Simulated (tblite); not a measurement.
Parent: `[CH2:1]=[C:2]([SiH2:3][F:4])[S:5][CH3:6]` with C1–C2–Si3–F4 1°, C1–C2–S5–C6 0°, C3H7FSSi.

Structures optimised with GFN2-xTB, isolated species. One conformer each, not checked by frequencies here.

```csv
coordinate of the parent,value
C1=C2,1.329 Å
C2–Si3,1.887 Å
Si3–F4,1.612 Å
C2–S5,1.767 Å
S5–C6,1.817 Å
C1–C2–Si3,123.5°
C1–C2–S5,124.3°
Si3–C2–S5,112.2°
C2–Si3–F4,105.9°
C2–S5–C6,104.1°
```

Problem. How does the shared frame change in `[CH3:1][S:2]/[C:3](=[CH:4]\[CH:5]([CH3:6])[CH3:7])[SiH2:8][F:9]` with C1–S2–C3–C4 158°, C3–C4–C5–C6 99°, S2–C3–Si8–F9 -172°, C6H13FSSi? Atoms pair as C1 = C4, C2 = C3, Si3 = Si8, F4 = F9, S5 = S2, C6 = C1 (parent first).

Solution. 
| parent | relative | value in the relative | change |
| --- | --- | --- | --- |
| C1=C2 | C4=C3 | 1.337 Å | +0.008 |
| C2–Si3 | C3–Si8 | 1.882 Å | -0.005 |
| Si3–F4 | Si8–F9 | 1.610 Å | -0.002 |
| C2–S5 | C3–S2 | 1.779 Å | +0.012 |
| S5–C6 | S2–C1 | 1.817 Å | 0.000 |
| C1–C2–Si3 | C4–C3–Si8 | 121.4° | -2.1 |
| C1–C2–S5 | C4–C3–S2 | 119.1° | -5.2 |
| Si3–C2–S5 | Si8–C3–S2 | 119.4° | +7.2 |
| C2–Si3–F4 | C3–Si8–F9 | 105.8° | -0.1 |
| C2–S5–C6 | C3–S2–C1 | 102.9° | -1.2 |

Of the parent's bonds, C2–S5 changes most (+0.012 Å). Bonds of the relative outside the shared frame: C4–C5 1.495, C5–C6 1.532, C5–C7 1.528 Å. Point group Cs → C1.

Problem. How does the shared frame change in `[CH3:1][S:2]/[C:3](=[CH:4]\[CH2:5][SiH3:6])[SiH2:7][F:8]` with C1–S2–C3–C4 -154°, C3–C4–C5–Si6 -96°, S2–C3–Si7–F8 171°, C4H11FSSi2? Atoms pair as C1 = C4, C2 = C3, Si3 = Si7, F4 = F8, S5 = S2, C6 = C1 (parent first).

Solution. 
| parent | relative | value in the relative | change |
| --- | --- | --- | --- |
| C1=C2 | C4=C3 | 1.340 Å | +0.011 |
| C2–Si3 | C3–Si7 | 1.877 Å | -0.010 |
| Si3–F4 | Si7–F8 | 1.611 Å | -0.001 |
| C2–S5 | C3–S2 | 1.782 Å | +0.015 |
| S5–C6 | S2–C1 | 1.817 Å | 0.000 |
| C1–C2–Si3 | C4–C3–Si7 | 121.7° | -1.8 |
| C1–C2–S5 | C4–C3–S2 | 118.6° | -5.7 |
| Si3–C2–S5 | Si7–C3–S2 | 119.5° | +7.3 |
| C2–Si3–F4 | C3–Si7–F8 | 105.9° | 0.0 |
| C2–S5–C6 | C3–S2–C1 | 102.5° | -1.6 |

Of the parent's bonds, C2–S5 changes most (+0.015 Å). Bonds of the relative outside the shared frame: C4–C5 1.476, C5–Si6 1.914 Å. Point group Cs → C1.

Problem. How does the shared frame change in `[CH2:1]=[CH:2]/[CH:3]=[C:4](/[SiH2:5][F:6])[S:7][CH3:8]` with C1–C2–C3–C4 -178°, C3–C4–Si5–F6 122°, C3–C4–S7–C8 -169°, C5H9FSSi? Atoms pair as C1 = C3, C2 = C4, Si3 = Si5, F4 = F6, S5 = S7, C6 = C8 (parent first).

Solution. 
```
   parent   relative  value in the relative  change
    C1=C2      C3=C4                1.351 Å  +0.022
   C2–Si3     C4–Si5                1.885 Å  -0.002
   Si3–F4     Si5–F6                1.615 Å  +0.003
    C2–S5      C4–S7                1.768 Å  +0.001
    S5–C6      S7–C8                1.817 Å   0.000
C1–C2–Si3  C3–C4–Si5                 119.7°    -3.8
 C1–C2–S5   C3–C4–S7                 118.5°    -5.8
Si3–C2–S5  Si5–C4–S7                 121.6°    +9.4
C2–Si3–F4  C4–Si5–F6                 109.7°    +3.8
 C2–S5–C6   C4–S7–C8                 104.2°    +0.1
```

Of the parent's bonds, C1–C2 changes most (+0.022 Å). Bonds of the relative outside the shared frame: C1=C2 1.332, C2–C3 1.436 Å. Point group Cs → C1.

The numbers are calculated, not measured.

Cost: 4 timed runs behind this (GFN2-xTB geometry optimisation; inputs of 13 to 22 atoms) took 0.52 to 2.4 s of wall time each, on one thread of various Arm Neoverse and Intel Xeon processors. The hosts were shared, so the times are rough.
